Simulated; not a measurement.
The terbium ion Tb4+, configuration [Xe] 4f6.75 5d0.25 (fractional occupations, a model configuration). Method: scalar-relativistic Kohn-Sham, r2SCAN, spin-polarised, spherical densities, finite nucleus; open shells are filled with parallel spins first (spin-orbit coupling, left out, can overturn this in heavy ions); meta-GGA in the generalised Kohn-Sham scheme; Fermi nuclear charge, rms radius 5.06 fm; computed with a radial shooting solver on a logarithmic mesh with Libxc functionals.

Unscreened Slater integrals over Kohn-Sham orbitals (cm^-1). They are taken over the spin-up orbitals.

F0(5d,5d): 105760
F2(5d,5d): 56334
F4(5d,5d): 37828
F0(5d,4f): 133060
F2(5d,4f): 36132
F4(5d,4f): 18013
G1(5d,4f): 15394
G3(5d,4f): 13365
G5(5d,4f): 10423
F0(5d,5p): 118320
F2(5d,5p): 59877
G1(5d,5p): 71789
G3(5d,5p): 44854
F0(5d,5s): 122720
G2(5d,5s): 47872
F0(4f,4f): 265200
F2(4f,4f): 127730
F4(4f,4f): 80481
F6(4f,4f): 57998
F0(4f,5p): 166490
F2(4f,5p): 57328
G2(4f,5p): 27426
G4(4f,5p): 21850
F0(4f,5s): 183730
G3(4f,5s): 32274
F0(5p,5p): 138450
F2(5p,5p): 75182
F0(5p,5s): 146540
G1(5p,5s): 99015
F0(5s,5s): 156770

Derived for the open shells (J is the average intra-shell exchange parameter used in DFT+U). 4f: F4/F2 = 0.630, F6/F2 = 0.454, J = (286 F2 + 195 F4 + 250 F6)/6435 = 10370 cm^-1. 5d: Racah B = F2/49 - 5 F4/441 = 720.8 cm^-1, C = 35 F4/441 = 3002 cm^-1, C/B = 4.17, F4/F2 = 0.671, J = (F2 + F4)/14 = 6726 cm^-1.

Time and hardware: the run behind this took 0.2 s of wall time on one thread (processor not recorded).
